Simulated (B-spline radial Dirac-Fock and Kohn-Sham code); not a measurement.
Subshell photoionisation cross sections of Ac⁷⁺ against photon energy

System: the Ac⁷⁺ ion in the configuration [Xe] 4f14 5d10 6s2 6p2.

Level of theory: independent-particle photoionisation in a Dirac-Hartree-Slater potential with a Latter tail, all multipoles, thresholds from Dirac-Fock ΔSCF; an atomic code on a B-spline grid. Values are in kb per electron; a dash marks an energy below the computed threshold.

| hν (eV) | 3p3/2 | 3d3/2 | 4d5/2 | 5s | 5d5/2 |
| --- | --- | --- | --- | --- | --- |
| 178 | – | – | – | – | 59.6 |
| 228 | – | – | – | – | 26.7 |
| 243 | – | – | – | – | 24.4 |
| 281 | – | – | – | – | 22.8 |
| 419 | – | – | – | 22.7 | 23.9 |
| 674 | – | – | – | 14.0 | 19.0 |
| 913 | – | – | 60.7 | 9.48 | 13.8 |
| 1570 | – | – | 34.1 | 4.43 | 6.28 |
| 1840 | – | – | 26.4 | 3.45 | 4.74 |
| 1900 | – | – | 25.0 | 3.28 | 4.47 |
| 4070 | 18.9 | 32.2 | 4.97 | 0.957 | 0.877 |
| 10300 | 3.08 | 2.07 | 0.379 | 0.182 | 0.0693 |
| 17600 | 0.859 | 0.350 | 0.0678 | 0.0645 | 0.0126 |
| 20800 | 0.561 | 0.197 | 0.0384 | 0.0461 | 0.00720 |
| 30500 | 0.202 | 0.0505 | 0.00999 | 0.0208 | 0.00189 |
| 61100 | 0.0275 | 0.00391 | 0.000762 | 0.00449 | 0.000146 |
| 64600 | 0.0233 | 0.00318 | 0.000617 | 0.00396 | 0.000118 |
| 67700 | 0.0202 | 0.00267 | 0.000516 | 0.00355 | 9.89e-05 |
| 74400 | 0.0152 | 0.00187 | 0.000360 | 0.00285 | 6.91e-05 |
| 121000 | 0.00344 | 0.000302 | 5.62e-05 | 0.000899 | 1.09e-05 |

At 121000 eV the multipoles beyond E1 give 37.7 % of 3p3/2, 58.1 % of 3d3/2, 60.2 % of 4d5/2, 16.0 % of 5s, 60.1 % of 5d5/2.

Run: 9.5 s of CPU time on 1 thread of Neoverse-N1 (shared host), peak memory 0.40 GiB.
